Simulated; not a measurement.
The same molecule with X = B, Al, Ga. PBE0-D4/def2-TZVP geometries, multiplicity 1. Each molecule was computed in one conformer, which needn't be the lowest.

Scalar relativity is left out up to krypton.

```json
{"X": "B", "molecule": "`CB[SiH2]S`", "mean X–C bond length / Å": "1.547", "mean X–H bond length / Å": "1.201", "mean X–Si bond length / Å": "2.016", "LUMO energy (PBE/def2-TZVPP) / eV": "-2.94", "LUMO energy (B3LYP/def2-TZVPP) / eV": "-2.15", "LUMO energy (PBE0/def2-TZVPP) / eV": "-1.96"}
{"X": "Al", "molecule": "`[CH3][AlH][SiH2]S`", "mean X–C bond length / Å": "1.952", "mean X–H bond length / Å": "1.591", "mean X–Si bond length / Å": "2.462", "LUMO energy (PBE/def2-TZVPP) / eV": "-2.57", "LUMO energy (B3LYP/def2-TZVPP) / eV": "-2.00", "LUMO energy (PBE0/def2-TZVPP) / eV": "-1.81"}
```

Task: Give the row for X = Ga, `[CH3][GaH][SiH2]S`. (Estimate.)

Result: The calculation gave: 
| X | molecule | mean X–C bond length / Å | mean X–H bond length / Å | mean X–Si bond length / Å | LUMO energy (PBE/def2-TZVPP) / eV | LUMO energy (B3LYP/def2-TZVPP) / eV | LUMO energy (PBE0/def2-TZVPP) / eV |
| --- | --- | --- | --- | --- | --- | --- | --- |
| Ga | `[CH3][GaH][SiH2]S` | 1.967 | 1.572 | 2.364 | -1.68 | -1.11 | -0.90 |

From B to Ga the mean X–C bond length rises at each step, by 0.420 Å in all; the mean X–H bond length isn't monotonic: highest at Al, lowest at B; the mean X–Si bond length isn't monotonic: highest at Al, lowest at B; the LUMO energy (PBE/def2-TZVPP) rises at each step, by 1.26 eV in all; the LUMO energy (B3LYP/def2-TZVPP) rises at each step, by 1.04 eV in all; the LUMO energy (PBE0/def2-TZVPP) rises at each step, by 1.06 eV in all.

B3LYP here is the variant with VWN-RPA as its local correlation; programs differ in this.

Positive LUMOs are unbound, so they and the gaps depend on the basis.

Wall-clock times of runs on species here (11 atoms): PBE0-D4/def2-TZVPP single point (3 runs), 3.2 to 3.6 s each on 2 to 4 threads; PBE0-D4/def2-TZVP relaxation (3 runs), 40 to 85 s each on 2 to 4 threads; PBE0-D4/def2-TZVP vibrational analysis, 2.7 min on 2 threads. They ran on Arm Neoverse V1 or Arm Neoverse V2. The hosts were shared, so the times are rough. The program was a development build.
